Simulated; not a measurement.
All-electron atom: Po74+ in [Ne]. Calculated with a radial shooting solver on a logarithmic mesh with Libxc functionals: scalar-relativistic Kohn-Sham, SCAN, spin-polarised, spherical densities, finite nucleus; meta-GGA in the generalised Kohn-Sham scheme; Fermi nuclear charge, rms radius 5.5628 fm.

Normalised radial functions P(r) = r R(r), r in bohr:

r             2p
0.001523  0.0573
0.001676  0.0670
0.001845  0.0783
0.002015  0.0903
0.002218  0.1055
0.002442  0.1233
0.002688  0.1439
0.002935  0.1658
0.00323   0.1934
0.003556  0.2254
0.003914  0.2625
0.004274  0.3016
0.004705  0.3506
0.005179  0.4070
0.005701  0.4718
0.006225  0.5394
0.006853  0.6232
0.007543  0.7185
0.008237  0.8169
0.009067  0.9373
0.009981  1.0723
0.01099   1.2226
0.012     1.3743
0.01321   1.5552
0.01454   1.7517
0.016     1.9631
0.01747   2.1688
0.01923   2.4035
0.02117   2.6452
0.02312   2.8688
0.02545   3.1095
0.02801   3.3397
0.03083   3.5510
0.03367   3.7201
0.03706   3.8682
0.0408    3.9688
0.04491   4.0125
0.04904   3.9958
0.05398   3.9106
0.05942   3.7535
0.06541   3.5265
0.07142   3.2625
0.07862   2.9239
0.08654   2.5474
0.0945    2.1846
0.104     1.7881
0.1145    1.4098
0.126     1.0667
0.1376    0.7938
0.1515    0.5484
0.1668    0.3587
0.1836    0.2210
0.2005    0.1338
0.2207    0.0722

2p: eigenvalue -21223 eV, 0 radial nodes, <r> = 0.0585 bohr, 90 % of the charge inside 0.0952 bohr.

The run behind this took 0.07 s on one thread (processor not recorded).
